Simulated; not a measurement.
Problem. Charge is removed step by step from the 4s down level of the mercury ion Hg41+, starting from [Ar] 3d10 4s(up 1, down 1) 4p6 4d3. Level of theory: scalar-relativistic Kohn-Sham, PBEsol, spin-polarised, spherical densities, point nucleus; open shells are filled with parallel spins first (spin-orbit coupling, left out, can overturn this in heavy ions) (a radial shooting solver on a logarithmic mesh with Libxc functionals). At the starting occupation the eigenvalue is -2394.3 eV. Estimate the energy to remove one whole electron from this level, the eigenvalue at the end, and how far E(n) bends from a straight line.

Solution. Delta-SCF 2423.0 eV; final eigenvalue -2454.4 eV; the deviation from the straight line is -7.523 eV at 0.5 electron removed, the largest on the grid computed. Slater's transition state (half an electron removed) gives 2424.4 eV. Integrating minus the eigenvalue over the occupation (Janak's theorem) gives 2424.4 eV. In this scalar-relativistic scheme the density is built from large components alone, so the theorem holds only approximately. The mean slope of the eigenvalue, de/dn, is 60.2 eV per electron.

Time and hardware: 5 timed runs behind this took 0.27 s of wall time each, on one thread (processor not recorded).
